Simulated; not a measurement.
Values are calculated unless marked as measured or tabulated.
Task: Species: Cm II. Configuration: [Rn] 5f7 7s1 7p1 (not the ground configuration). Code: a radial shooting solver on a logarithmic mesh with Libxc functionals. Model: non-relativistic Kohn-Sham, Wu-Cohen GGA, spin-polarised, spherical densities, point nucleus; open shells are filled with parallel spins first (spin-orbit coupling, left out, can overturn this in heavy ions); relativity is left out, which matters for an element this heavy. Some entries of the table are withheld. Estimate them.

orbital,occ.,eigenvalue (eV),<r> (bohr),<r^2> (bohr^2)
1s up,1,-109750.9,0.01575,0.0003313
1s down,1,-109750.9,0.01575,0.0003313
2s up,1,-19209.72,0.06580,0.005070
2s down,1,-19209.63,0.06580,0.005070
2p up,3,-18614.84,0.05545,0.003718
2p down,3,-18614.78,0.05545,0.003717
3s up,1,-4916.849,0.1633,0.03035
3s down,1,-4915.647,0.1633,0.03035
3p up,3,-4622.733,0.1547,0.02762
3p down,3,-4621.624,0.1547,0.02762
3d up,5,-4072.379,0.1338,0.02081
3d down,5,-4071.557,0.1338,0.02081
4s up,1,-1275.295,0.3458,0.1344
4s down,1,-1274.799,0.3458,0.1344
4p up,3,-1137.431,0.3445,0.1343
4p down,3,-1136.904,0.3444,0.1342
4d up,5,-879.6198,0.3390,0.1318
4d down,5,-878.9980,0.3389,0.1317
4f up,7,-520.8274,0.3226,0.1209
4f down,7,-519.8737,0.3224,0.1207
5s up,1,-288.9590,0.7058,0.5558
5s down,1,-284.8702,0.7039,0.5530
5p up,3,-234.1223,0.7329,0.6019
5p down,3,-229.8637,0.7309,0.5989
5d up,5,-137.4112,0.8059,0.7359
5d down,5,-132.8555,0.8040,0.7333
6s up,1,-49.7351,1.562,2.721
6s down,1,-46.8131,1.586,2.805
6p up,3,-34.0775,1.744,(1)
6p down,3,-31.6624,1.775,(2)
5f up,7,(3),1.104,1.454
5f down,0,(4),1.129,1.536
6d up,0,(5),2.510,7.284
6d down,0,(6),2.527,7.340
7s up,1,-10.1803,3.899,16.87
7p up,1,-7.1284,4.570,23.21

Result: 
(1) 6p up <r^2> (bohr^2): 3.413
(2) 6p down <r^2> (bohr^2): 3.535
(3) 5f up eigenvalue (eV): -25.6708
(4) 5f down eigenvalue (eV): -21.2698
(5) 6d up eigenvalue (eV): -12.0704
(6) 6d down eigenvalue (eV): -10.4778

The run behind this needed 0.44 s of wall time on one thread (processor not recorded).
